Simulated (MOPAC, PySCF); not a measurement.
[Cd(OH)(N(CH3)2)], neutral singlet in the gas phase. 

Cartesian coordinates (Å):
```xyz
12

Cd    -0.0114    -0.1307     0.1379
O     -0.6572     1.7319     0.3227
H     -0.0518     2.3293    -0.1572
N      0.7015    -2.0007    -0.0930
C      0.0225    -2.9304    -0.9805
C      1.3624    -2.6673     1.0168
H      0.7507    -3.6623    -1.3963
H     -0.7826    -3.5269    -0.4881
H     -0.4311    -2.3984    -1.8359
H      0.6726    -3.2416     1.6810
H      2.1125    -3.3947     0.6333
H      1.9047    -1.9397     1.6468
```
Charge 0, spin multiplicity 1.

All levels are single points at this geometry (TPSS-D3(BJ)/def2-SVP); Pople sets use spherical d functions. Orbital energies aren't observables, and empty levels follow the basis.

| level | HOMO (eV) | LUMO (eV) | gap (eV) | dipole (D) | vertical IE, Delta-SCF (eV) |
|---|---|---|---|---|---|
| B3LYP-D3(BJ)/def2-TZVP in PySCF | -5.63 | -1.39 | 4.24 | 1.55 | – |
| PBE-D3(BJ)/def2-TZVP in PySCF | -4.59 | -1.94 | 2.65 | 1.52 | – |
| TPSSh-D3(BJ)/def2-TZVP in PySCF | -5.11 | -1.41 | 3.71 | 1.49 | – |
| B3LYP/6-311+G** (LANL2DZ on Cd) in PySCF | -5.53 | -1.61 | 3.92 | 1.61 | – |
| B3LYP/6-31G* (LANL2DZ on Cd) in PySCF | -5.22 | -1.14 | 4.08 | 1.37 | 7.42 |
| B3LYP/LANL2DZ in PySCF | -5.17 | -1.24 | 3.93 | 1.75 | – |
| BP86/6-31G* (LANL2DZ on Cd) in PySCF | -4.26 | -1.79 | 2.47 | 1.35 | – |
| M06-2X/6-31G* (LANL2DZ on Cd) in PySCF | -6.74 | -0.06 | 6.68 | 1.40 | – |
| PBE/6-31G* (LANL2DZ on Cd) in PySCF | -4.14 | -1.70 | 2.44 | 1.33 | – |
| SVWN5/6-31G* (LANL2DZ on Cd) in PySCF | -4.29 | -1.94 | 2.34 | 1.45 | – |
| HF/6-31G* (LANL2DZ on Cd) in PySCF | -8.70 | 1.87 | 10.57 | 1.48 | 6.28 |
| PM3 in MOPAC | -8.06 | 0.53 | 8.59 | 0.99 | – |
| PM7 in MOPAC | -8.42 | -0.55 | 7.87 | 2.72 | – |
